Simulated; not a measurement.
Harmonic frequencies (cm⁻¹) at PBE0-D4/def2-TZVP from the program: 23, 42, 61, 323, 324, 597, 705, 711, 740, 743, 879, 882, 925, 969, 978, 993, 1164, 2266, 2269, 2276, 2277.

Each molecule was computed in one conformer, which needn't be the lowest.

Problem. Which molecule is it?
A. `O[SiH](F)[SiH2]F`
B. `O[SiH2][O][GeH3]`
C. `F[SiH2]O[SiH2]F`
D. `O[Si](F)(F)[SiH3]`

Solution. C.

Wall-clock times of runs on species here: PBE0-D4/def2-TZVP vibrational analysis (4 runs), 34 s to 2.6 min each. They ran on 2 to 4 threads of various AMD EPYC, Arm Neoverse and Intel Xeon processors (where recorded), plus one NVIDIA H100 GPU for one of the runs. Some shared hosts and GPUs; development build.
